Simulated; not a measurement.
Values are calculated unless marked as measured or tabulated.
S, configuration [Ne] 3s2 3p4 (the NIST ground configuration). Code: a radial shooting solver on a logarithmic mesh with Libxc functionals. Model: scalar-relativistic Kohn-Sham, PBE, spin-polarised, spherical densities, point nucleus; open shells are filled with parallel spins first.

Unscreened Slater integrals over Kohn-Sham orbitals (cm^-1). They are taken over the spin-up orbitals.

integral,value
"F0(3p,3p)",97673
"F2(3p,3p)",48461
"F0(3p,3s)",106270
"G1(3p,3s)",69025
"F0(3p,2p)",134860
"F2(3p,2p)",20620
"G0(3p,2p)",8065.5
"G2(3p,2p)",7963.4
"F0(3s,3s)",117330
"F0(3s,2p)",156780
"G1(3s,2p)",10960
"F0(2p,2p)",455330
"F2(2p,2p)",210540

Derived for the open shells (J is the average intra-shell exchange parameter used in DFT+U). 3p: J = F2/5 = 9692 cm^-1; in LS coupling 1D lies 6 F2/25 = 11630 cm^-1 above 3P.

Run time: the run behind this took 0.12 s (wall time) on one thread (processor not recorded).
